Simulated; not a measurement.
Charge is removed step by step from the 6p level of Lr+, starting from [Rn] 5f14 7s2. Calculated with a radial shooting solver on a logarithmic mesh with Libxc functionals: scalar-relativistic Kohn-Sham, r2SCAN, spin-unpolarised, spherical densities, finite nucleus; meta-GGA in the generalised Kohn-Sham scheme; Fermi nuclear charge, rms radius 5.95 fm (estimated from 0.836 A^(1/3) + 0.57 fm).

\begin{tabular}{lrrr}
removed (e) & E - E(0) (eV) & eigenvalue (eV) & E minus straight line (eV) \\ \hline
0 & 0.000 & -38.774 & 0.000 \\
0.1 & 3.930 & -39.964 & -0.549 \\
0.2 & 7.980 & -41.165 & -0.979 \\
0.3 & 12.150 & -42.376 & -1.288 \\
0.4 & 16.442 & -43.597 & -1.475 \\
0.5 & 20.856 & -44.826 & -1.541 \\
0.6 & 25.394 & -46.065 & -1.482 \\
0.7 & 30.056 & -47.312 & -1.300 \\
0.8 & 34.842 & -48.567 & -0.993 \\
0.9 & 39.755 & -49.830 & -0.560 \\
1 & 44.794 & -51.101 & 0.000 \\
\end{tabular}

Removing the whole electron costs 44.794 eV by Delta-SCF, against 38.774 eV from minus the eigenvalue at the starting occupation. Slater's transition state (half an electron removed) gives 44.826 eV. Integrating minus the eigenvalue over the occupation (Janak's theorem) gives 44.863 eV. In this scalar-relativistic scheme the density is built from large components alone, so the theorem holds only approximately. The mean slope of the eigenvalue, de/dn, is 12.3 eV per electron.

Run times: 11 timed runs behind this took 0.15 to 0.17 s of wall time each (median 0.16 s), on one thread (processor not recorded).
